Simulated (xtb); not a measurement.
xtb input (GFN2-xTB):

```bash
xtb mol.xyz --gfn 2 --sp --chrg 0 --uhf 1
```
mol.xyz:
```
15

C      0.16671378    -1.85067917    -0.06703296
C     -0.19441182    -0.40141801    -0.02700461
O      0.71732452     0.49043418     0.49546829
C      1.08771892     0.28275393     1.84904155
O     -0.70817646     0.03762481    -1.20525154
C     -1.15649752     1.39085567    -1.23724142
H      0.39136574    -2.23305218     0.92795491
H     -0.66651761    -2.42091114    -0.47390139
H      1.04545406    -2.02027375    -0.70614837
H      1.71729349    -0.60417013     1.96295767
H      0.20236164     0.17946620     2.48291346
H      1.65475132     1.15994431     2.15419457
H     -1.85991279     1.57983917    -0.42165700
H     -1.65834439     1.51923202    -2.19382361
H     -0.32077610     2.08637912    -1.16079976
```

End of the output:

```
 ---------------------------------------------------------------------------
     1   6 C    3.996 --     2 C    1.024     8 H    0.982     7 H    0.980
                             9 H    0.955
     2   6 C    3.326 --     5 O    1.129     3 O    1.080     1 C    1.024
     3   8 O    2.186 --     2 C    1.080     4 C    0.982
     4   6 C    3.948 --     3 O    0.982    12 H    0.981    11 H    0.979
                            10 H    0.977
     5   8 O    2.223 --     2 C    1.129     6 C    0.972
     6   6 C    3.943 --    14 H    0.982    15 H    0.979    13 H    0.978
                             5 O    0.972
     7   1 H    0.998 --     1 C    0.980
     8   1 H    0.997 --     1 C    0.982
     9   1 H    0.996 --     1 C    0.955
    10   1 H    0.998 --     4 C    0.977
    11   1 H    0.998 --     4 C    0.979
    12   1 H    0.996 --     4 C    0.981
    13   1 H    0.998 --     6 C    0.978
    14   1 H    0.996 --     6 C    0.982
    15   1 H    0.997 --     6 C    0.979
 ---------------------------------------------------------------------------

Topologies differ in total number of bonds
Writing topology from bond orders to xtbtopo.mol

molecular dipole:
                 x           y           z       tot (Debye)
 q only:       -0.110       0.067       0.531
   full:        0.002       0.054       0.629       1.604
molecular quadrupole (traceless):
                xx          xy          yy          xz          yz          zz
 q only:       -1.438      -2.114       1.091       2.243      -1.637       0.347
  q+dip:       -0.430      -2.297       0.694       1.134      -1.525      -0.265
   full:       -0.941      -2.530       0.867       1.639      -1.669       0.075
Note: The following floating-point exceptions are signalling: IEEE_UNDERFLOW_FLAG IEEE_DENORMAL
normal termination of xtb

           -------------------------------------------------
          | TOTAL ENERGY              -21.203851628895 Eh   |
          | GRADIENT NORM               0.030866572677 Eh/α |
          | HOMO-LUMO GAP               8.007576770503 eV   |
           -------------------------------------------------

------------------------------------------------------------------------
------------------------------------------------------------------------
 total:
 SCF:
```
